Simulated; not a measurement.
Saddle point of CH$_{10}$OSi$_{2}$, singlet (CH₈Si₂ ([CH3][SiH2][SiH3]) + H₂O → Si₂H₆O ([OH][SiH2][SiH3]) + CH₄; bonds formed: Si1–O7, C2–H6; bonds broken: Si1–C2, H6–O7), PBE0-D4/def2-TZVP structure:

```xyz
14
angstrom
Si -0.8549 -0.3450 -0.2646
C 1.0092 -1.1469 0.6514
H -0.9230 -1.6256 -1.0194
H -2.2816 0.1418 -0.4470
Si 0.2316 1.4420 -1.3118
H -0.0649 -0.4804 1.5019
O -1.1385 -0.2335 1.5739
H 1.7199 -0.6583 1.3355
H 1.5057 -1.1427 -0.3188
H 0.9009 -2.1894 0.9639
H 0.0009 2.6683 -0.4883
H 1.7039 1.2719 -1.4608
H -0.3613 1.6925 -2.6553
H -1.4481 0.6055 1.9395
```

Energies are electronic, without zero-point energy. Barriers and step energies count from the start structure reached by relaxing down the imaginary mode; all methods use the PBE0-D4 structures, on which another method's saddle can fall below an end. Computed with an electronic-structure code (basis: def2-TZVPP, with def2-QZVPP for the basis limit); correlated methods freeze the cores. B3LYP uses VWN-RPA correlation. Extrapolation: Hartree–Fock as exp(−7.88 √X), correlation as X^−2.97.

```
      method  barrier (eV)  step energy (eV)
       SPW92         1.520            -0.658
      PBE-D4         1.884            -0.708
     BLYP-D4         2.061            -0.831
   r2SCAN-D4         1.991            -0.811
      B97M-V             ?            -0.828
     PBE0-D4         2.049            -0.732
    B3LYP-D4         2.179            -0.846
  r2SCAN0-D4         2.103            -0.808
    BHLYP-D4         2.371            -0.891
CAM-B3LYP-D4         2.198            -0.872
     wB97X-V             ?            -0.813
     wB97M-V         2.122            -0.791
      B2PLYP             ?            -0.872
    PBE-QIDH         2.152            -0.784
  RPA on PBE         2.228            -0.823
          HF         2.902            -1.028
         MP2         2.145            -0.814
        CCSD         2.344            -0.831
     CCSD(T)         2.229            -0.804
```

Question: Fill in the withheld barriers. (An estimate is asked for; the value comes from the calculation.)

Answer: The calculation gives: wB97X-V 2.198; B2PLYP 2.222; B97M-V 2.162 eV. Each is the energy of the saddle less that of the start structure, by the same method.

For comparison, the barrier by CCSD(T) at an estimated basis limit (MP2 extrapolated from triple and quadruple zeta, plus CCSD(T) − MP2 in triple zeta) is 2.212 eV.

No T1 diagnostic of these runs exceeds 0.013.

Labels in which every atom is bracketed show which atoms are joined, not bond orders.

For scale, one of the runs: CCSD(T)/def2-TZVPP, 286 basis functions, launched by `dft run in.yaml --threads 8 --pin off --events-out ev --progress --plain --max-ram 19148MiB`. Hardware: 8 CPU threads of an Arm Neoverse V1, shared host. Wall time 99 s; peak host memory 8.3 GiB.
